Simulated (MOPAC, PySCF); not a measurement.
Precursor series W Cl-CH3. Isolated molecules, 0 K electronic values unless said otherwise. One relaxed conformer stands for each flexible species; it need not be the lowest.

Quantity: redistribution energy (mixed species minus the weighted end members), in kJ/mol. Semi-empirical values (MOPAC) are differences of heats of formation.

Level 1: B3LYP/6-31G* (LANL2DZ on W) // PBE-D3(BJ)/def2-SVP (PySCF)
Level 2: PBE/6-31G* (LANL2DZ on W) // PBE-D3(BJ)/def2-SVP (PySCF)
Level 3: frozen-core MP2/6-31G* (LANL2DZ on W) // PBE-D3(BJ)/def2-SVP (PySCF)
Level 4: PM6 // PBE-D3(BJ)/def2-SVP (MOPAC)

```tsv
species	level 2	level 3	level 4
5 of 6 Cl replaced by CH3: [W(Cl)(CH3)5]	-34.58	-46.9	-4.11
3 of 6 Cl replaced by CH3: [W(Cl)3(CH3)3]	-38.66	-49.8	29.93
1 of 6 Cl replaced by CH3: [W(Cl)5(CH3)]	-1.72	-0.02	-9.87
2 of 6 Cl replaced by CH3: [W(Cl)4(CH3)2]	-24.51	-26.23	13.34
```

**Question.** What does level 1 give for each?

**Answer.** 
- 5 of 6 Cl replaced by CH3: [W(Cl)(CH3)5]: -44.0
- 3 of 6 Cl replaced by CH3: [W(Cl)3(CH3)3]: -56.1
- 1 of 6 Cl replaced by CH3: [W(Cl)5(CH3)]: -10.36
- 2 of 6 Cl replaced by CH3: [W(Cl)4(CH3)2]: -40.75
